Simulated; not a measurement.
Results of a calculation; reference values are marked as such.
U, configuration [Rn] 5f3 7s2 7p1 (not the ground configuration). Level of theory: Dirac Kohn-Sham, PBEsol, spin-unpolarised, spherical densities, point nucleus; open shells are shared between the two j in proportion to 2j + 1 (a radial shooting solver on a logarithmic mesh with Libxc functionals).

Spin-orbit splittings of the eigenvalues, e(l+1/2) - e(l-1/2), with zeta = 2 splitting/(2l+1) and mean radii in bohr:

shell  occ.  splitting (eV)  zeta (eV)  <r> j=l-1/2  <r> j=l+1/2
2p        6            3828       2552      0.04577      0.05600
3p        6           882.0      588.0       0.1383       0.1567
3d       10           178.9      71.55       0.1351       0.1405
4p        6           230.0      153.3       0.3184       0.3550
4d       10           42.28      16.91       0.3517       0.3627
4f       14           11.01      3.147       0.3521       0.3575
5p        6           54.49      36.33       0.6948       0.7742
5d       10           8.068      3.227       0.8684       0.8967
5f        3          0.8450     0.2414        1.449        1.496
6p        6           9.004      6.003        1.644        1.878
7p        1          0.7434     0.4956        4.948        5.717

Cost: the run behind this needed 0.29 s of wall time on one thread (processor not recorded).
